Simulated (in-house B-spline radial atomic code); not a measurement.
Successive ionisation energies of nobelium; each step leads to the configuration of the next row (after the last: [Kr] 4d10 4f5/2(6) 4f7/2(3)). Dirac energy differences include first-order Breit, QED and recoil terms. NIST's values go from ground level to ground level; the uncertainty of those that are theory runs from under 0.1 % in few-electron ions to several per cent in heavy many-electron ones. Computed with a B-spline radial code for spherical atoms: Dirac-Hartree-Fock, jj configuration that fills j = l - 1/2 first, finite nuclei.

A number in brackets counts the electrons of a j subshell.

```
  ion                         configuration  ionisation energy (eV)  tabulated value (eV)  computed minus tabulated (eV)  highest orbital  largest mean radius (bohr)
No33+                    [Xe] 4f14 5d3/2(1)                  1045.5                  1045                            0.5            5d3/2                     0.60315
No34+                             [Xe] 4f14                  1218.2                  1220                           -1.8            5p3/2                     0.58102
No35+  [Kr] 4d10 4f14 5s2 5p1/2(2) 5p3/2(3)                  1257.6                  1260                           -2.4            5p3/2                     0.57748
No36+  [Kr] 4d10 4f14 5s2 5p1/2(2) 5p3/2(2)                  1297.3                  1300                           -2.7            5p3/2                     0.57434
No37+  [Kr] 4d10 4f14 5s2 5p1/2(2) 5p3/2(1)                  1337.4                  1350                          -12.6            5p3/2                     0.57125
No38+           [Kr] 4d10 4f14 5s2 5p1/2(2)                  1519.0                  1500                           19.0            5p1/2                     0.51462
No39+           [Kr] 4d10 4f14 5s2 5p1/2(1)                  1565.3                  1550                           15.3            5p1/2                     0.51162
No40+                    [Kr] 4d10 4f14 5s2                  1691.4                  1680                           11.4            5s1/2                      0.5033
No41+                    [Kr] 4d10 4f14 5s1                  1738.9                  1730                            8.9            5s1/2                     0.50068
No42+                        [Kr] 4d10 4f14                  2080.3                  1920                          160.3            4f7/2                     0.30046
No43+           [Kr] 4d10 4f5/2(6) 4f7/2(7)                  2157.3                  2010                          147.3            4f7/2                     0.29882
No44+           [Kr] 4d10 4f5/2(6) 4f7/2(6)                  2235.4                  2110                          125.4            4f7/2                     0.29719
No45+           [Kr] 4d10 4f5/2(6) 4f7/2(5)                  2314.5                  2200                          114.5            4f7/2                     0.29556
No46+           [Kr] 4d10 4f5/2(6) 4f7/2(4)                  2394.7                  2290                          104.7            4f7/2                     0.29395
```

Run times: 15 timed runs behind this took 0.56 to 1.6 s of wall time each (median 0.89 s), on one thread (processor not recorded).
